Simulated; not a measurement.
Starting geometry of a relaxation: Cl2H2O2Ti (intended: SMILES [OH][Ti]([OH])([Cl])[Cl]), all coordinates scaled by 0.85.

```xyz
7

O     -0.4814    -1.1828    -0.7730
Ti    -0.2398     0.2646     0.0255
O      1.2944     0.2857     0.6865
Cl    -0.4276     1.7675    -1.2575
Cl    -1.5860     0.4546     1.4717
H     -0.3678    -1.7705    -0.1813
H      1.8081     0.1809     0.0280
```
Charge 0, spin multiplicity 1.

Calculation: PBE/def2-TZVP, restricted as run.

After 12 energy evaluations the energy has fallen by 330.7 kJ/mol and the intended bonds are there. Against the start: No longer counted as bonds: Ti2–H6 (2.05 → 2.60 Å), Ti2–H7 (2.05 → 2.60 Å). The end point (C2): first-order saddle, 190i cm⁻¹. The lowest imaginary mode moves mainly H6, H7. The symmetry of the start probably held the run here.
Followed downhill from there, the structure relaxes by a further 3.47 kJ/mol and now the bonds are those of the previous point (now against before: sorted bond angles differing by up to 10°; H–O–Ti–O torsions 0/180° against 48°). The end point (Cs): minimum.

Final geometry:
```xyz
7

O     -0.7991    -1.3563    -0.6507
Ti    -0.2780     0.2413    -0.0229
O      1.4551     0.1639     0.3898
Cl    -0.5948     1.8067    -1.5586
Cl    -1.4388     0.7644     1.7904
H     -0.2887    -2.1732    -0.7758
H      2.1476     0.7452     0.7394
```

Bonds are judged by distance (1.2 times the sum of covalent radii, 1.32 for bridging hydrogen, 1.5 where pieces are held stiffly; atoms across a flat four-ring of two O, N, S or halogen bridges, and doubly bridged s-block atoms, are not joined).
